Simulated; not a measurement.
Reaction (cleavage of the Ga–Si bond): `[SiH3][GaH][Cl]` + `CCNC` → `CC[N](C)[GaH][Cl]` + SiH₄

Gas-phase electronic energies from the program, PBE0-D4/def2-TZVP geometries. CBS: MP2 limit from def2 TZ/QZ plus the TZ coupled-cluster correction, frozen cores. This one scheme is used for every species. DFT in def2-TZVPP. B3LYP here is the variant with VWN-RPA as its local correlation; programs differ in this. For Ga outer-core shells are correlated without core-valence functions, which leaves a few kJ/mol of doubt a bond. Scalar relativity is left out up to krypton. Each species was taken in one conformer, which may not be the lowest.

| level | ΔE (kJ/mol) | difference from CCSD(T)/CBS |
| --- | --- | --- |
| PBE-D4 | -19.6 | 17.3 |
| r2SCAN-D4 | -27.7 | 9.2 |
| PBE0-D4 | -19.1 | 17.8 |
| B3LYP-D4 | -30.2 | 6.7 |
| ωB97X-V | -29.3 | 7.6 |
| ωB97M-V | -28.6 | 8.3 |
| B2PLYP | -31.8 | 5.1 |
| PBE | -12.5 | 24.4 |
| r2SCAN | -25.5 | 11.4 |
| PBE0 | -12.9 | 24.0 |
| B3LYP | -19.1 | 17.8 |
| HF/def2-TZVPP | -21.3 | 15.6 |
| MP2/def2-TZVPP | -48.8 | -11.9 |
| SCS-MP2/def2-TZVPP | -45.6 | -8.7 |
| CCSD/def2-TZVPP | -35.8 | 1.1 |
| CCSD(T)/def2-TZVPP | -39.6 | -2.7 |
| HF/def2-QZVPP | -22.0 | 14.9 |
| MP2/def2-QZVPP | -47.4 | -10.5 |
| SCS-MP2/def2-QZVPP | -44.2 | -7.3 |
| HF/CBS(def2) | -22.1 | 14.8 |
| MP2/CBS(def2) | -46.0 | -9.1 |
| CCSD/CBS(def2) | -33.1 | 3.8 |
| CCSD(T)/CBS | -36.9 | 0 |

Largest T1 diagnostic among the species: 0.013.

The D4 term adds −11.1 kJ/mol with B3LYP and −6.2 kJ/mol with PBE0; it sums over pairs of atoms, weighted by their polarisabilities, and B3LYP, whose exchange is more repulsive, gets the larger term. In def2-TZVPP, CCSD(T) changes the Hartree–Fock value by −18.3 kJ/mol (the triples alone add −3.8 kJ/mol) and MP2 changes it by −27.4 kJ/mol.

CCSD(T)/CBS has its own doubt, a few kJ/mol and more with outer-core shells, so smaller differences from it don't rank the levels.

Wall-clock times of runs on species here (5 to 15 atoms): PBE-D4/def2-TZVPP single point (4 runs), 0.6 to 13 s each on 2 to 4 threads, plus one NVIDIA H100 GPU for one of the runs; B97M-V/def2-TZVPP single point (3 runs), 2 to 8 s each on 2 to 4 threads; CCSD(T)/def2-TZVPP single point (4 runs), 1 s to 2 min each on 2 to 4 threads, plus one NVIDIA H100 GPU for 2 of the runs; PBE0-D4/def2-TZVP vibrational analysis (3 runs), 9 s to 2 min each on 2 to 4 threads. The processor was AMD EPYC 7R13 (where recorded). Some hosts and some GPUs were shared, so the times are rough. The program was a development build.
